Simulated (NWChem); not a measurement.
Molecule: C₃H₅FO; SMILES [C@H]1(F)C[C@@H]1O

```xyz
10

O      0.5617    -1.7634     0.1494
C      0.1068    -0.5946    -0.4285
C     -1.2038     0.0216     0.0135
C      0.1029     0.6149     0.4247
F      0.4771     1.7962    -0.1230
H      0.0613    -2.4953    -0.2272
H      0.3857    -0.4203    -1.4779
H     -1.7841    -0.4962     0.7819
H     -1.7842     0.5593    -0.7409
H      0.4301     0.5012     1.4636
```
Atoms are numbered in this order, from 1.

Results from NWChem. Geometry: optimised at PBE0/def2-SVP. Level: PBE0/def2-SVP with SMD (1 M gas to 1 M solution), gas-phase geometry.

Question: Predict the results for solvent toluene. Quantities: solvation free energy (kcal/mol); cavity-dispersion-structure term (kcal/mol); dipole in solution (D).

Answer: 
| Property | Value |
|---|---|
| solvation free energy (kcal/mol) | -4.6 |
| cavity-dispersion-structure term (kcal/mol) | -1.9 |
| dipole in solution (D) | 2.58 |
